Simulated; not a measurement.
`[F][GeH]([Cl])[N]([SiH3])[SiH3]` + `CC(C)(C)N` → `[NH2][GeH]([F])[Cl]` + `CC(C)(C)N([SiH3])[SiH3]`  (formal exchange of groups at a Ge–N bond)

Isolated molecules relaxed with PBE0-D4/def2-TZVP; ΔE leaves out vibrations. CCSD(T)/CBS adds triple-zeta CCSD(T) − MP2 to the extrapolated MP2 energy (def2 sets, frozen cores). For Ge outer-core shells are correlated without core-valence functions, which leaves a few kJ/mol of doubt a bond. Scalar relativity is left out up to krypton. Each species was taken in one conformer, which may not be the lowest.

```csv
species,CCSD(T)/CBS(def2) energy (Eh)
`[F][GeH]([Cl])[N]([SiH3])[SiH3]`,-3272.89201
`CC(C)(C)N`,-213.54812
`[NH2][GeH]([F])[Cl]`,-2692.28962
`CC(C)(C)N([SiH3])[SiH3]`,-794.14113
```

(1) Work out ΔE.

Largest T1 diagnostic among the species: 0.012.

Results:

(1) ΔE = (-2692.28962) + (-794.14113) − (-3272.89201) − (-213.54812) = 0.00938 Eh = +5.9 kcal/mol.

The D4 term adds −2.4 kcal/mol with B3LYP and −1.4 kcal/mol with PBE0; it sums over pairs of atoms, weighted by their polarisabilities, and B3LYP, whose exchange is more repulsive, gets the larger term. Leaving LDA and LC-ωPBE aside and taking each functional with its dispersion term where it has one, the values, not all of them listed here, spread over 3.8 kcal/mol, from revPBE-D4 to B2PLYP. LDA lies −3.6 kcal/mol from PBE without D4. At CCSD(T), def2-SVP lies +1.3 kcal/mol from the extrapolated value and def2-TZVPP +0.1 kcal/mol.

B3LYP here is the variant with VWN-RPA as its local correlation; programs differ in this.

Wall times of runs on species here (7 to 22 atoms): revPBE-D4/def2-TZVPP single point (4 runs), 3.2 to 17 s each on 2 to 4 threads, plus one NVIDIA H100 GPU for 2 of the runs; PBE0-D4/def2-TZVP vibrational analysis (3 runs), 4.4 to 5.3 min each on 2 to 4 threads, plus one NVIDIA H100 GPU for one of the runs. The processor was AMD EPYC 7R13 (where recorded). Some hosts and some GPUs were shared with other jobs. The program was a development build.
